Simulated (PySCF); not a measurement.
H6AlP, singlet, at a GFN2-xTB geometry (such geometries of metal compounds can be far from the true shape), atoms displaced at random by about 0.03 Å a coordinate; PBE0/def2-SVP, gradient by finite differences (PySCF).

PySCF was given this input:
```python
from pyscf import gto, scf, dft

mol = gto.M(
    atom='''
Al    0.544344    1.048994    0.775468
H     1.555692   -0.053549    1.261218
H     1.046003    1.959739   -0.385977
H    -0.675798    1.471612    1.683557
P    -0.472069   -0.809756   -0.554005
H     0.578347   -1.353167   -1.309757
H    -1.458811   -1.254518   -1.553273
H    -0.648903   -1.859945    0.207043
''',
    basis='def2-svp',
    charge=0,
    spin=0,
    verbose=4,
)

mf = dft.RKS(mol)
mf.xc = 'pbe0'
mf.conv_tol = 1e-11
mf.kernel()
scan, done = mf.as_scanner(), []
scan.scf_summary = {}
def energy(d):
    c = mol.atom_coords()
    c[2, 1] += d
    e = scan(mol.set_geom_(c, unit='Bohr', inplace=False))
    done.append(scan.converged)
    return e
h = 1e-3
fd = (energy(h) - energy(-h)) / (2 * h)
print('dE/dx =', fd)
```

**Question.** Predict the main parts of the log of this PySCF run.

**Answer.** 
```
PySCF version 2.14.0

[INPUT] verbose = 4
[INPUT] num. atoms = 8
[INPUT] num. electrons = 34
[INPUT] charge = 0
[INPUT] spin (= nelec alpha-beta = 2S) = 0
[INPUT] symmetry False subgroup None
[INPUT] Mole.unit = angstrom
[INPUT] Symbol           X                Y                Z      unit          X                Y                Z       unit  Magmom
[...]
nuclear repulsion = 88.0483824610559
number of shells = 34
number of NR pGTOs = 114
number of NR cGTOs = 66
basis = def2-svp
ecp = {}

******** <class 'pyscf.dft.rks.RKS'> ********
method = RKS
initial guess = minao
damping factor = 0
level_shift factor = 0
DIIS = <class 'pyscf.scf.diis.CDIIS'>
diis_start_cycle = 1
diis_space = 8
diis_damp = 0
SCF conv_tol = 1e-11
SCF conv_tol_grad = None
SCF max_cycles = 50
direct_scf = True
direct_scf_tol = 1e-13
XC library pyscf.dft.libxc version 7.1.2
    S. Lehtola, C. Steigemann, M. J. T. Oliveira, and M. A. L. Marques,  SoftwareX 7, 1–5 (2018)
XC functionals = pbe0
    C. Adamo and V. Barone,  J. Chem. Phys. 110, 6158 (1999)
    M. Ernzerhof and G. E. Scuseria,  J. Chem. Phys. 110, 5029 (1999)
radial grids:
    Treutler-Ahlrichs [JCP 102, 346 (1995); DOI:10.1063/1.469408] (M4) radial grids

becke partition: Becke, JCP 88, 2547 (1988); DOI:10.1063/1.454033
pruning grids: <function nwchem_prune>
grids dens level: 3
symmetrized grids: False
atomic radii adjust function: <function treutler_atomic_radii_adjust>
small_rho_cutoff = 0
Set gradient conv threshold to 3.16228e-06
Initial guess from minao.
tot grids = 97208
init E= -586.646531300859
[...]
cycle= 1 E= -586.890692638032  delta_E= -0.244  |g|= 0.149  |ddm|= 2.27
[...]
cycle= 2 E= -586.899809442312  delta_E= -0.00912  |g|= 0.063  |ddm|= 0.388
[...]
cycle= 3 E= -586.901762463523  delta_E= -0.00195  |g|= 0.0175  |ddm|= 0.134
[...]
cycle= 4 E= -586.901889191678  delta_E= -0.000127  |g|= 0.0022  |ddm|= 0.0283
[...]
cycle= 5 E= -586.901891151997  delta_E= -1.96e-06  |g|= 0.000457  |ddm|= 0.00396
[...]
cycle= 6 E= -586.90189123359  delta_E= -8.16e-08  |g|= 7.39e-05  |ddm|= 0.000705
[...]
cycle= 7 E= -586.901891235746  delta_E= -2.16e-09  |g|= 9.76e-06  |ddm|= 0.000124
[...]
cycle= 8 E= -586.901891235785  delta_E= -3.89e-11  |g|= 2.63e-06  |ddm|= 1.96e-05
[...]
cycle= 9 E= -586.901891235789  delta_E= -3.98e-12  |g|= 5.5e-07  |ddm|= 4.59e-06
[...]
Extra cycle  E= -586.901891235789  delta_E= -6.82e-13  |g|= 3.82e-07  |ddm|= 1.42e-06
converged SCF energy = -586.901891235789
[...]
converged SCF energy = -586.901898950034
[...]
   2 H      1.555692000000  -0.053549000000   1.261218000000 AA    2.939831814177  -0.101192944244   2.383356603372 Bohr
   3 H      1.046003000000   1.959209822789  -0.385977000000 AA    1.976659195473   3.702369985629  -0.729390820381 Bohr
   4 H     -0.675798000000   1.471612000000   1.683557000000 AA   -1.277073135529   2.780943641623   3.181461645094 Bohr
   5 P     -0.472069000000  -0.809756000000  -0.554005000000 AA   -0.892081121897  -1.530217067723  -1.046917721640 Bohr
   6 H      0.578347000000  -1.353167000000  -1.309757000000 AA    1.092917434964  -2.557115030799  -2.475082019732 Bohr
   7 H     -1.458811000000  -1.254518000000  -1.553273000000 AA   -2.756753257503  -2.370695438337  -2.935260566682 Bohr
   8 H     -0.648903000000  -1.859945000000   0.207043000000 AA   -1.226248951409  -3.514786656754   0.391254566008 Bohr

******** <class 'pyscf.scf.hf.RKS_Scanner'> ********
method = RKS_Scanner
initial guess = minao
damping factor = 0
level_shift factor = 0
DIIS = <class 'pyscf.scf.diis.CDIIS'>
diis_start_cycle = 1
diis_space = 8
diis_damp = 0
SCF conv_tol = 1e-11
SCF conv_tol_grad = None
SCF max_cycles = 50
direct_scf = True
direct_scf_tol = 1e-13
XC library pyscf.dft.libxc version 7.1.2
    S. Lehtola, C. Steigemann, M. J. T. Oliveira, and M. A. L. Marques,  SoftwareX 7, 1–5 (2018)
XC functionals = pbe0
    C. Adamo and V. Barone,  J. Chem. Phys. 110, 6158 (1999)
    M. Ernzerhof and G. E. Scuseria,  J. Chem. Phys. 110, 5029 (1999)
radial grids:
    Treutler-Ahlrichs [JCP 102, 346 (1995); DOI:10.1063/1.469408] (M4) radial grids

becke partition: Becke, JCP 88, 2547 (1988); DOI:10.1063/1.454033
pruning grids: <function nwchem_prune>
grids dens level: 3
symmetrized grids: False
atomic radii adjust function: <function treutler_atomic_radii_adjust>
small_rho_cutoff = 0
Set gradient conv threshold to 3.16228e-06
tot grids = 97208
init E= -586.901957517352
[...]
cycle= 1 E= -586.901883456633  delta_E= 7.41e-05  |g|= 8.86e-05  |ddm|= 0.000458
[...]
cycle= 2 E= -586.901883459853  delta_E= -3.22e-09  |g|= 5.37e-05  |ddm|= 0.000281
[...]
cycle= 3 E= -586.901883461244  delta_E= -1.39e-09  |g|= 5.42e-06  |ddm|= 9.25e-05
[...]
cycle= 4 E= -586.901883461256  delta_E= -1.25e-11  |g|= 1.22e-06  |ddm|= 8.66e-06
[...]
cycle= 5 E= -586.901883461257  delta_E= -9.09e-13  |g|= 3.53e-07  |ddm|= 2.64e-06
[...]
Extra cycle  E= -586.901883461257  delta_E= -4.55e-13  |g|= 2.58e-07  |ddm|= 9.43e-07
converged SCF energy = -586.901883461257
dE/dx = -0.00774438848338832
```
